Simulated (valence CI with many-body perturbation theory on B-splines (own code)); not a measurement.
**Mt XLVII: key properties**

Computed by configuration interaction combined with many-body perturbation theory (CI+MBPT): three valence electrons over a frozen Dirac-Fock core [Kr] 4d10 4f14, a basis of 11 s, 11 p, 9 d, 7 f, 5 g, 2 h, 1 i functions for each j, with the one-electron correlation potential Σ1 (screened to all orders), the two-electron term Σ2, the three-electron term Σ3, Breit, model QED; selected single and double excitations, second order for the rest (own B-spline code, finite nucleus).

The last digits are not significant, and no measured levels were compared; by estimate large intervals hold to a few tenths of a per cent, small ones and those within an open d or f shell to about a per cent. The list stops below the first excitations out of the core. The start configuration was taken from a lighter ion of the sequence.

Levels are named by their leading jj configuration (3d3/2^4 stands for four electrons in 3d with j = 3/2), which in mixed levels can hold well under half, so a name can repeat and another be missing.

Rates and lifetimes use the calculated energies. Strong lines usually hold to 10 to 20 %, long lifetimes can be off by a factor of two.

Q: What is the ground level?

A: (5s^2 5p1/2) J=1/2, composition 100 % 5s²5p ²P°, g = 0.659.

Q: How well does LS coupling describe the low levels?

A: Among the lowest 7 levels the leading LS term, summed over configurations, holds 76 % on average. For single configurations the figures are 75 % in LS and 99 % in jj coupling. Terms mix most in the J = 1/2 level at 855660 cm⁻¹, where the leading one holds 49 %.

Q: What is the ionisation energy?

A: 2099 eV.

Q: Among levels below 2890400 cm⁻¹, which E1 lines absorb most strongly from the ground level?

A: to (5s 5p1/2 5p3/2) J=3/2 at 3.664 nm, f = 0.922; to (5s 5p1/2 5p3/2) J=1/2 at 3.657 nm, f = 0.682; to (5s 5p1/2^2) J=1/2 at 11.69 nm, f = 0.126.

Q: Name the longest-lived excited levels whose lifetime is computed, and their main decay.

A: (5s^2 5p3/2) J=3/2 at 1837300 cm⁻¹ lives 4.59 ns, mostly by E1 to (5s 5p1/2^2) J=1/2.

Q: Where does the other parity begin?

A: At (5s 5p1/2^2) J=1/2, 855660 cm⁻¹.

Timing: the run behind this needed 83 s (wall time) on one thread of Intel Xeon Platinum 8375C (Ice Lake). The host was shared with other jobs.
